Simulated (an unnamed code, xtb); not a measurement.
One start relaxed at several levels (xtb for GFN2-xTB, else the unnamed code in def2-TZVP; correlated levels with the program's default frozen cores; the unnamed code runs restricted): [AsH4]+, start shape: seesaw.

```xyz
5

As     0.2451    -0.1493     0.0320
H      0.6914     0.7966     1.0277
H     -0.2011    -1.0953    -0.9637
H      0.1689     0.9131    -0.9432
H     -0.9043    -0.4651     0.8472
```
Charge +1, spin multiplicity 1.

Bonds are judged by distance (1.2 times the sum of covalent radii, 1.32 for bridging hydrogen, 1.5 where pieces are held stiffly; atoms across a flat four-ring of two O, N, S or halogen bridges, and doubly bridged s-block atoms, are not joined).

```
level      first stationary point  lowering from it (kcal/mol)          final structure  point group  As–H bonds (Å)  lowest mode (cm⁻¹)  rough cost (core-s, shared machine)
---------  ----------------------  ---------------------------  -----------------------  -----------  --------------  ------------------  -----------------------------------
GFN2-xTB                  minimum                          0.0  same bonds, tetrahedral           Td           1.472                 721                                    -
HF                        minimum                          0.0  same bonds, tetrahedral           Td           1.480                 970                                    5
CAM-B3LYP                 minimum                          0.0  same bonds, tetrahedral           Td           1.486                 882                                   10
MP2                       minimum                          0.0  same bonds, tetrahedral           Td           1.481                 895                                   10
CCSD(T)                   minimum                          0.0  same bonds, tetrahedral           Td           1.487                 877                                   70
```
